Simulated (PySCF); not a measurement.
Structure with atom numbers: `[CH3:1][CH2:2][CH:3]1[CH2:4][CH2:5][C:6](=[O:7])[CH2:8][CH2:9]1`. Hydrogens are named by the atom that carries them. Ha(C4), Ha(C5), Ha(C8), Ha(C9) are cis to C2 on the ring; Hb(C4), Hb(C5), Hb(C8), Hb(C9) are trans to C2 on the ring.

PySCF calculation with PBE0/pcSseg-1 with gauge-including orbitals and geometry from GFN2-xTB; one computed conformer, non-relativistic, averaged over atoms made equivalent by symmetry, fast rotation or ring inversion, no solvent model.

Shifts are taken against calculated references (same method and geometry level): 13C (σ = 186.93 ppm) and 1H (σ = 31.72 ppm) vs TMS; 17O (σ = 336.08 ppm) vs H2O.

```json
{"atoms": "Ha(C4)/Ha(C9)", "nucleus": "1H", "count": "2", "δ (ppm)": "1.22"}
{"atoms": "C4/C9", "nucleus": "13C", "count": "2", "δ (ppm)": "37.7"}
{"atoms": "H(C2)", "nucleus": "1H", "count": "2", "δ (ppm)": "1.29"}
{"atoms": "C3", "nucleus": "13C", "count": "1", "δ (ppm)": "43.2"}
{"atoms": "C2", "nucleus": "13C", "count": "1", "δ (ppm)": "33.4"}
{"atoms": "C6", "nucleus": "13C", "count": "1", "δ (ppm)": "?"}
{"atoms": "H(C3)", "nucleus": "1H", "count": "1", "δ (ppm)": "1.27"}
{"atoms": "H(C1)", "nucleus": "1H", "count": "3", "δ (ppm)": "1.09"}
{"atoms": "Ha(C5)/Ha(C8)", "nucleus": "1H", "count": "2", "δ (ppm)": "2.32"}
{"atoms": "O7", "nucleus": "17O", "count": "1", "δ (ppm)": "?"}
{"atoms": "Hb(C4)/Hb(C9)", "nucleus": "1H", "count": "2", "δ (ppm)": "2.11"}
{"atoms": "C1", "nucleus": "13C", "count": "1", "δ (ppm)": "?"}
{"atoms": "Hb(C5)/Hb(C8)", "nucleus": "1H", "count": "2", "δ (ppm)": "2.30"}
{"atoms": "C5/C8", "nucleus": "13C", "count": "2", "δ (ppm)": "?"}
```

Complete the table.

Answers


- C6: 214.4 ppm, ketone carbonyl carbon; the double bond to the heteroatom, with no lone-pair donor beside it, deshields it most
- C5/C8: 44.7 ppm, sp3 CH2 α to a carbonyl; α to the electron-withdrawing carbonyl group
- C1: 14.7 ppm, methyl carbon; aliphatic region, no heteroatom directly attached
- O7: 680.1 ppm, ketone oxygen

Shifts are as computed. Against solution values, carbons near 30 ppm lie about +3 ppm off and those near 130 ppm about +5 ppm. Of 1211 compounds with measured shifts, 218 miss one by over three times the rms of a fit or turn the order of signals round; such compounds aren't used in these exercises. Unscaled 17O shifts of doubly bonded oxygen tend to come out too high, by tens of ppm or more. Experimental scales use liquid or dissolved standards, which lie at an offset from isolated H2O (liquid H2O: subtract about 36 ppm).

Timing: the PBE0/pcSseg-1 NMR shielding run behind this (23 atoms in its input) needed 1.7 min on one thread (processor not recorded).
